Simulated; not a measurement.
Values are calculated unless marked as measured or tabulated.
Correlation energies from several functionals, in hartree. Species: Cn [Rn] 5f14 6d10 7s2; Ag [Kr] 4d10 5s1; Zn [Ar] 3d10 4s2; Ca [Ar] 4s2; Rf2+ [Rn] 5f14 7s2. Level of theory: non-relativistic Kohn-Sham, LDA (Slater exchange, Perdew-Wang correlation), spin-polarised, spherical densities, point nucleus (a radial shooting solver on a logarithmic mesh with Libxc functionals). Every spin shell is full or empty, so the densities are truly spherical. Functionals are evaluated on that one density, not self-consistently.

functional       Cn       Ag       Zn        Ca     Rf2+
PW92        -12.205  -4.4411  -2.6528   -1.5762  -11.119
Chachiyo    -12.085  -4.3808  -2.6118   -1.5488  -11.010
PBEsol      -8.2423  -2.7997  -1.6076  -0.89957  -7.4482
LYP         -6.2583  -2.3654  -1.4306  -0.83307  -5.7082
PW91        -7.9240  -2.6694  -1.5207  -0.84569  -7.1587
AM05        -11.581  -4.1324  -2.4414   -1.4320  -10.537
TPSS        -7.4146  -2.4723  -1.4048  -0.77813  -6.6892
revTPSS     -7.4666  -2.5033  -1.4290  -0.79815  -6.7366
r2SCAN      -7.4781  -2.4910  -1.4347  -0.78132  -6.7722

Run times: 5 timed runs behind this needed 0.1 to 0.26 s of wall time each (median 0.16 s), on one thread (processor not recorded).
